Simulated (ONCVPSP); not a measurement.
## LDA (Perdew-Wang 92) ONCV dataset for Po, fully relativistic all-electron reference.

ONCVPSP 4.0.1 was run on this input:

```
# ATOM AND REFERENCE CONFIGURATION
# atsym  z   nc   nv     iexc    psfile
  Po 84.00   10    5  -001012      upf
#
#   n    l    f
    1    0    2.00
    2    0    2.00
    2    1    6.00
    3    0    2.00
    3    1    6.00
    3    2   10.00
    4    0    2.00
    4    1    6.00
    4    2   10.00
    4    3   14.00
    5    0    2.00
    5    1    6.00
    5    2   10.00
    6    0    2.00
    6    1    3.00
#
# PSEUDOPOTENTIAL AND OPTIMIZATION
# lmax
    2
#
#   l,   rc,      ep,       ncon, nbas, qcut
    0    1.05    0.00    4    8    8.90
    1    1.25    0.00    4    7    8.50
    2    1.70    0.00    4    8    7.50
#
# LOCAL POTENTIAL
# lloc, lpopt,  rc(5),   dvloc0
    4    5    0.90    1.00
#
# VANDERBILT-KLEINMAN-BYLANDER PROJECTORs
# l, nproj, debl
    0    2    3.60
    1    2    1.00
    2    1    2.80
#
# MODEL CORE CHARGE
# icmod, fcfact, rcfact
    3    4.25    1.35
#
# LOG DERIVATIVE ANALYSIS
# epsh1, epsh2, depsh
   -8.00    5.00    0.04
#
# OUTPUT GRID
# rlmax, drl
    6.00    0.01
#
# TEST CONFIGURATIONS
# ncnf
    4
# nvcnf
#   n    l    f
    5
    5    0    2.00
    5    1    6.00
    5    2   10.00
    6    0    2.00
    6    1    4.00
#
    5
    5    0    2.00
    5    1    6.00
    5    2   10.00
    6    0    2.00
    6    1    2.00
#
    5
    5    0    2.00
    5    1    6.00
    5    2   10.00
    6    0    2.00
    6    1    1.00
#
    5
    5    0    2.00
    5    1    5.00
    5    2   10.00
    6    0    2.00
    6    1    4.00
#
```

Command:

```bash
oncvpspr.x < Po.dat > Po.out
```

Output (shortened: citation, most of the input echo, consistency checks and plot data are left out):

```
ONCVPSP  (Optimized Norm-Conservinng Vanderbilt PSeudopotential)
relativistic version 4.0.1

#   n    l    f        energy (Ha)
    1    0    2.00    -3.4195644D+03
    2    0    2.00    -6.1690143D+02
    2    1    6.00    -5.0288166D+02    -5.9308128D+02
    3    0    2.00    -1.4992237D+02
    3    1    6.00    -1.1887781D+02    -1.3913983D+02
    3    2   10.00    -9.6958703D+01    -1.0123942D+02
    4    0    2.00    -3.5074728D+01
    4    1    6.00    -2.5332585D+01    -3.0369015D+01
    4    2   10.00    -1.6746122D+01    -1.7685713D+01
    4    3   14.00    -6.5689497D+00    -6.7887888D+00
    5    0    2.00    -6.6180635D+00
    5    1    6.00    -3.9488202D+00    -4.9559978D+00
    5    2   10.00    -1.4825918D+00    -1.6102048D+00
    6    0    2.00    -9.2612758D-01
    6    1    3.00    -4.5750432D-01    -5.6277211D-01

Reference configufation results
  iterations    25
  all-electron total energy (Ha)   -2.22356065D+04

Begin loop to  construct optimized pseudo wave functions
and semi-local pseudopoentials for all angular momenta

Calculating optimized projector #   1

 for l=   0

    Fraction of norm inside rc  0.833842
    Optimizing pswf for qcut=   8.91 a_B^-1,  ecut=  39.67 Ha
    Residual kinetic energy error=  2.02D-03 Ha

    Energy error per electron        Cutoff
         Ha          eV             Ha
         0.01000     0.27211       33.92
         0.00100     0.02721       57.89
         0.00010     0.00272      154.29
         0.00001     0.00027      207.81

Calculating optimized projector #   2

 for l=   0

    Fraction of norm inside rc  0.063690
    Optimizing pswf for qcut=   8.91 a_B^-1,  ecut=  39.67 Ha
    Residual kinetic energy error=  1.09D-03 Ha

    Energy error per electron        Cutoff
         Ha          eV             Ha
         0.01000     0.27211       31.65
         0.00100     0.02721       40.02
         0.00010     0.00272       92.84
         0.00001     0.00027      166.28

Calculating optimized projector #   1

 for l=   1

    Fraction of norm inside rc  0.841920
    Optimizing pswf for qcut=   8.49 a_B^-1,  ecut=  36.05 Ha
    Residual kinetic energy error=  8.49D-04 Ha

    Energy error per electron        Cutoff
         Ha          eV             Ha
         0.01000     0.27211       25.47
         0.00100     0.02721       35.36
         0.00010     0.00272       88.10
         0.00001     0.00027      117.09

Calculating optimized projector #   2

 for l=   1

    Fraction of norm inside rc  0.045302
    Optimizing pswf for qcut=   8.49 a_B^-1,  ecut=  36.05 Ha
    Residual kinetic energy error=  3.29D-04 Ha

    Energy error per electron        Cutoff
         Ha          eV             Ha
         0.01000     0.27211       13.00
         0.00100     0.02721       31.46
         0.00010     0.00272       52.15
         0.00001     0.00027      100.80

Calculating optimized projector #   1

 for l=   1

    Fraction of norm inside rc  0.909057
    Optimizing pswf for qcut=   8.49 a_B^-1,  ecut=  36.05 Ha
    Residual kinetic energy error=  4.60D-04 Ha

    Energy error per electron        Cutoff
         Ha          eV             Ha
         0.01000     0.27211       17.52
         0.00100     0.02721       31.42
         0.00010     0.00272       84.31
         0.00001     0.00027      104.69

Calculating optimized projector #   2

 for l=   1

    Fraction of norm inside rc  0.055599
    Optimizing pswf for qcut=   8.49 a_B^-1,  ecut=  36.05 Ha
    Residual kinetic energy error=  3.88D-04 Ha

    Energy error per electron        Cutoff
         Ha          eV             Ha
         0.01000     0.27211       15.53
         0.00100     0.02721       29.75
         0.00010     0.00272       60.97
         0.00001     0.00027      114.89

Calculating optimized projector #   1

 for l=   2

    Fraction of norm inside rc  0.874371
    Optimizing pswf for qcut=   7.49 a_B^-1,  ecut=  28.05 Ha
    Residual kinetic energy error=  1.03D-04 Ha

    Energy error per electron        Cutoff
         Ha          eV             Ha
         0.01000     0.27211       20.22
         0.00100     0.02721       24.41
         0.00010     0.00272       28.46
         0.00001     0.00027       75.73

Calculating optimized projector #   1

 for l=   2

    Fraction of norm inside rc  0.894165
    Optimizing pswf for qcut=   7.49 a_B^-1,  ecut=  28.05 Ha
    Residual kinetic energy error=  1.52D-04 Ha

    Energy error per electron        Cutoff
         Ha          eV             Ha
         0.01000     0.27211       20.88
         0.00100     0.02721       24.91
         0.00010     0.00272       31.83
         0.00001     0.00027       79.29

Construct Vanderbilt / Kleinmman-Bylander projectors

B matrix Hermiticity error, ll=  0  kap= -1
   1   2    1.8515D-03

  Orthonormal projector coefficients  2.8595E+01  3.9787E+00

B matrix Hermiticity error, ll=  1  kap= -2
   1   2    6.9743D-04

  Orthonormal projector coefficients  1.9528E+01  3.3808E+00

B matrix Hermiticity error, ll=  1  kap=  1
   1   2    1.0562D-03

  Orthonormal projector coefficients  1.7772E+01  3.2724E+00

 Orthonormal scalar projector coefficients, l =  1
  1.8878E+01  3.3801E+00  2.7049E-02  2.4504E-03

 Orthonormal spin-orbit projector coefficients, l =  1
  2.1382E+00 -1.0885E+00  2.2576E-01 -3.2194E-02

 Orthonormal scalar projector coefficients, l =  2
  8.3740E+00  4.7164E-03

 Orthonormal spin-orbit projector coefficients, l =  2
 -2.2147E-01  1.1889E-01

Model core correction analysis
  based on d2Exc/dn_idn_j

d2excae - all-electron derivatives

   -2.364410D-02   -2.052981D-02   -1.349246D-02   -2.514632D-03
   -1.462155D-03
   -2.052984D-02   -1.957044D-02   -1.496572D-02   -3.308880D-03
   -1.691372D-03
   -1.349248D-02   -1.496573D-02   -1.501633D-02   -6.906946D-03
   -3.638858D-03
   -2.514636D-03   -3.308864D-03   -6.906852D-03   -1.613587D-02
   -1.354988D-02
   -1.462163D-03   -1.691371D-03   -3.638805D-03   -1.354970D-02
   -1.584692D-02

d2excps - pseudofunction derivatives with no core correction

   -4.471668D-02   -3.732757D-02   -2.264106D-02   -5.063204D-03
   -2.885310D-03
   -3.732803D-02   -3.311771D-02   -2.317821D-02   -5.787607D-03
   -2.954506D-03
   -2.264143D-02   -2.317833D-02   -2.233628D-02   -9.684440D-03
   -5.039221D-03
   -5.063353D-03   -5.787616D-03   -9.684190D-03   -2.132304D-02
   -1.789052D-02
   -2.885411D-03   -2.954537D-03   -5.039073D-03   -1.788986D-02
   -2.113708D-02

rms 2nd derivative error    8.227373E-03

rmatch, rhocmatch    0.6848   34.4596

Teter function model core charge with specified parameters

d2excps - pseudofunction derivatives with core correction

   -3.184792D-02   -2.753015D-02   -1.851875D-02   -3.529667D-03
   -1.977187D-03
   -2.753023D-02   -2.554402D-02   -1.990484D-02   -4.638873D-03
   -2.266847D-03
   -1.851881D-02   -1.990484D-02   -2.060621D-02   -9.285674D-03
   -4.787092D-03
   -3.529676D-03   -4.638826D-03   -9.285421D-03   -2.110532D-02
   -1.776923D-02
   -1.977203D-03   -2.266842D-03   -4.786942D-03   -1.776856D-02
   -2.106707D-02

rms 2nd derivative error    4.194527E-03

Pseudoatom total energy -239.261058

Diagnostic tests using Vanderbilt-Kleinman-Bylander pseudopotentials
  relativistic with J = L +/- 1/2 projectors

   l  kap   rcore       rmatch      e in        delta e    norm test   slope test

   0  -1   1.0534448   1.0854296  -6.6180635  -0.0000529   1.0003600   1.0003838
   0  -1   1.0534448   1.0854296  -0.9261276   0.0000467   1.0001691   1.0001752

   1  -2   1.2530062   1.2910502  -3.9488202  -0.0000274   1.0002799   1.0003139
   1   1   1.2530062   1.2910502  -4.9559978   0.0000025   1.0003385   1.0003363
   1  -2   1.2530062   1.2910502  -0.4575043   0.0000152   1.0001180   1.0001033
   1   1   1.2530062   1.2910502  -0.5627721   0.0000482   1.0001510   1.0001347

   2  -3   1.7000051   1.7516210  -1.4825918  -0.0000084   0.9999894   1.0000147
   2   2   1.7000051   1.7516210  -1.6102048  -0.0000020   0.9999979   0.9999990

Diagnostic tests using Vanderbilt-Kleinman-Bylander pseudopotentials
  relativistic with scalar and spin-orbit non-local projectors

   l  kap   rcore       rmatch      e in        delta e    norm test   slope test

   0  -1   1.0534448   1.0854296  -6.6180635  -0.0000529   1.0003600   1.0003838
   0  -1   1.0534448   1.0854296  -0.9261276   0.0000467   1.0001691   1.0001752

   1  -2   1.2530062   1.2910502  -3.9488202  -0.0003985   1.0002724   1.0002079
   1   1   1.2530062   1.2910502  -4.9559978  -0.0003190   1.0003115   1.0002515
   1  -2   1.2530062   1.2910502  -0.4575043   0.0000114   1.0000782   1.0000981
   1   1   1.2530062   1.2910502  -0.5627721   0.0000481   1.0001509   1.0001351

   2  -3   1.7000051   1.7516210  -1.4825918  -0.0013210   1.0005898   0.9998758
   2   2   1.7000051   1.7516210  -1.6102048  -0.0014087   1.0006365   0.9999383

Ghost test for J = L + 1/2

 Testing for bound ghosts
   n   l    E NL Schr. Eq   E Basis Diag.   E Cutoff

   1   0       -6.618116       -6.618108    237.33
   2   0       -0.926081       -0.777657    237.33

   2   1       -3.948848       -3.948838    142.82
   3   1       -0.457489       -0.292302    142.82

   3   2       -1.482600       -1.482580     89.87

 Testing for highly-localized positive-energy ghosts
       l    <radius>/rc     E Basis Diag.   E Cutoff

       0        0.258688        2.318965    237.33  WARNING - GHOST(+)

       1        0.982753       11.658577    142.82  WARNING - GHOST(+)

Ghost test for J = L - 1/2

 Testing for bound ghosts
   n   l    E NL Schr. Eq   E Basis Diag.   E Cutoff

   1   0       -6.618116       -6.618108    237.33
   2   0       -0.926081       -0.777657    237.33

   2   1       -4.955995       -4.955992    142.82
   3   1       -0.562724       -0.458420    142.82

   3   2       -1.610207       -1.610193     89.87

 Testing for highly-localized positive-energy ghosts
       l    <radius>/rc     E Basis Diag.   E Cutoff

       0        0.258688        2.318965    237.33  WARNING - GHOST(+)

Test configuration 0

   n   l kap    f        eae           eps        diff
   1   0  -1  2.0000-3419.56438684
   2   0  -1  2.0000 -616.90143382
   2   1  -2  4.0000 -502.88166379
   2   1   1  2.0000 -593.08128267
   3   0  -1  2.0000 -149.92236638
   3   1  -2  4.0000 -118.87780859
   3   1   1  2.0000 -139.13983348
   3   2  -3  6.0000  -96.95870328
   3   2   2  4.0000 -101.23941913
   4   0  -1  2.0000  -35.07472821
   4   1  -2  4.0000  -25.33258546
   4   1   1  2.0000  -30.36901506
   4   2  -3  6.0000  -16.74612206
   4   2   2  4.0000  -17.68571279
   4   3  -4  8.0000   -6.56894966
   4   3   3  6.0000   -6.78878878
   5   0  -1  2.0000   -6.61806347   -6.61811633   -5.29E-05
   5   1  -2  4.0000   -3.94882019   -3.94884762   -2.74E-05
   5   1   1  2.0000   -4.95599776   -4.95599525    2.51E-06
   5   2  -3  6.0000   -1.48259183   -1.48260025   -8.42E-06
   5   2   2  4.0000   -1.61020477   -1.61020676   -1.98E-06
   6   0  -1  2.0000   -0.92612758   -0.92608092    4.67E-05
   6   1  -2  2.0000   -0.45750432   -0.45748912    1.52E-05
   6   1   1  1.0000   -0.56277211   -0.56272391    4.82E-05

    Total energies and differences
      AE_ref= -2.22356065E+04  AE_tst= -2.22356065E+04  dif=  0.00E+00
      PS_ref= -2.39261058E+02  PS_tst= -2.39261058E+02  dif=  7.11E-13
      PSP excitation error= -7.11E-13

Test configuration 1

   n   l kap    f        eae           eps        diff
   1   0  -1  2.0000-3419.24376785
   2   0  -1  2.0000 -616.58206627
   2   1  -2  4.0000 -502.56224321
   2   1   1  2.0000 -592.76169707
   3   0  -1  2.0000 -149.60337331
   3   1  -2  4.0000 -118.55881882
   3   1   1  2.0000 -138.82080282
   3   2  -3  6.0000  -96.63974291
   3   2   2  4.0000 -100.92044818
   4   0  -1  2.0000  -34.75598168
   4   1  -2  4.0000  -25.01388211
   4   1   1  2.0000  -30.05026653
   4   2  -3  6.0000  -16.42746037
   4   2   2  4.0000  -17.36703468
   4   3  -4  8.0000   -6.25033673
   4   3   3  6.0000   -6.47016666
   5   0  -1  2.0000   -6.30019360   -6.30005603    1.38E-04
   5   1  -2  4.0000   -3.63129526   -3.63121915    7.61E-05
   5   1   1  2.0000   -4.63823698   -4.63801876    2.18E-04
   5   2  -3  6.0000   -1.16688369   -1.16692596   -4.23E-05
   5   2   2  4.0000   -1.29410695   -1.29413878   -3.18E-05
   6   0  -1  2.0000   -0.62781598   -0.62777218    4.38E-05
   6   1  -2  2.6667   -0.18980829   -0.18979980    8.49E-06
   6   1   1  1.3333   -0.28071024   -0.28066668    4.36E-05

    Total energies and differences
      AE_ref= -2.22356065E+04  AE_tst= -2.22359597E+04  dif= -3.53E-01
      PS_ref= -2.39261058E+02  PS_tst= -2.39614230E+02  dif= -3.53E-01
      PSP excitation error= -2.34E-05

Test configuration 2

   n   l kap    f        eae           eps        diff
   1   0  -1  2.0000-3419.93254716
   2   0  -1  2.0000 -617.26740117
   2   1  -2  4.0000 -503.24772553
   2   1   1  2.0000 -593.44763784
   3   0  -1  2.0000 -150.28758647
   3   1  -2  4.0000 -119.24301830
   3   1   1  2.0000 -139.50512567
   3   2  -3  6.0000  -97.32387660
   3   2   2  4.0000 -101.60461494
   4   0  -1  2.0000  -35.43940919
   4   1  -2  4.0000  -25.69716931
   4   1   1  2.0000  -30.73369877
   4   2  -3  6.0000  -17.11062312
   4   2   2  4.0000  -18.05024968
   4   3  -4  8.0000   -6.93334786
   4   3   3  6.0000   -7.15320719
   5   0  -1  2.0000   -6.98081752   -6.98122377   -4.06E-04
   5   1  -2  4.0000   -4.31077070   -4.31100658   -2.36E-04
   5   1   1  2.0000   -5.31848966   -5.31889404   -4.04E-04
   5   2  -3  6.0000   -1.84124220   -1.84120530    3.69E-05
   5   2   2  4.0000   -1.96952058   -1.96948094    3.96E-05
   6   0  -1  2.0000   -1.25912688   -1.25909719    2.97E-05
   6   1  -2  1.3333   -0.75696852   -0.75696037    8.15E-06
   6   1   1  0.6667   -0.87744752   -0.87741585    3.17E-05

    Total energies and differences
      AE_ref= -2.22356065E+04  AE_tst= -2.22349639E+04  dif=  6.43E-01
      PS_ref= -2.39261058E+02  PS_tst= -2.38618486E+02  dif=  6.43E-01
      PSP excitation error=  2.25E-05

Test configuration 3

   n   l kap    f        eae           eps        diff
   1   0  -1  2.0000-3420.33956386
   2   0  -1  2.0000 -617.67117401
   2   1  -2  4.0000 -503.65163692
   2   1   1  2.0000 -593.85198569
   3   0  -1  2.0000 -150.69017309
   3   1  -2  4.0000 -119.64558511
   3   1   1  2.0000 -139.90782421
   3   2  -3  6.0000  -97.72640419
   3   2   2  4.0000 -102.00717935
   4   0  -1  2.0000  -35.84110493
   4   1  -2  4.0000  -26.09870318
   4   1   1  2.0000  -31.13539789
   4   2  -3  6.0000  -17.51202681
   4   2   2  4.0000  -18.45171229
   4   3  -4  8.0000   -7.33458513
   4   3   3  6.0000   -7.55447781
   5   0  -1  2.0000   -7.37933949   -7.38028878   -9.49E-04
   5   1  -2  4.0000   -4.70792639   -4.70849812   -5.72E-04
   5   1   1  2.0000   -5.71656073   -5.71759552   -1.03E-03
   5   2  -3  6.0000   -2.23346114   -2.23337498    8.62E-05
   5   2   2  4.0000   -2.36269403   -2.36260756    8.65E-05
   6   0  -1  2.0000   -1.61784340   -1.61786528   -2.19E-05
   6   1  -2  0.6667   -1.07991272   -1.07993887   -2.62E-05
   6   1   1  0.3333   -1.21648964   -1.21651225   -2.26E-05

    Total energies and differences
      AE_ref= -2.22356065E+04  AE_tst= -2.22340043E+04  dif=  1.60E+00
      PS_ref= -2.39261058E+02  PS_tst= -2.37658918E+02  dif=  1.60E+00
      PSP excitation error=  2.15E-05

Test configuration 4

   n   l kap    f        eae           eps        diff
   1   0  -1  2.0000-3419.96086691
   2   0  -1  2.0000 -617.26819432
   2   1  -2  4.0000 -503.24955853
   2   1   1  2.0000 -593.45315358
   3   0  -1  2.0000 -150.27703422
   3   1  -2  4.0000 -119.23225608
   3   1   1  2.0000 -139.49556293
   3   2  -3  6.0000  -97.31300689
   3   2   2  4.0000 -101.59410167
   4   0  -1  2.0000  -35.42103389
   4   1  -2  4.0000  -25.67711855
   4   1   1  2.0000  -30.71531598
   4   2  -3  6.0000  -17.08908843
   4   2   2  4.0000  -18.02937571
   4   3  -4  8.0000   -6.90894591
   4   3   3  6.0000   -7.12925879
   5   0  -1  2.0000   -6.90595789   -6.91128449   -5.33E-03
   5   1  -2  3.3333   -4.20600422   -4.21009681   -4.09E-03
   5   1   1  1.6667   -5.23303389   -5.23974501   -6.71E-03
   5   2  -3  6.0000   -1.69001278   -1.68890470    1.11E-03
   5   2   2  4.0000   -1.82545154   -1.82384871    1.60E-03
   6   0  -1  2.0000   -1.01164434   -1.01184745   -2.03E-04
   6   1  -2  2.6667   -0.50306373   -0.50321238   -1.49E-04
   6   1   1  1.3333   -0.62315875   -0.62340906   -2.50E-04

    Total energies and differences
      AE_ref= -2.22356065E+04  AE_tst= -2.22317077E+04  dif=  3.90E+00
      PS_ref= -2.39261058E+02  PS_tst= -2.35359863E+02  dif=  3.90E+00
      PSP excitation error= -2.41E-03
```

The run took about 19 s on one core of a shared server CPU.
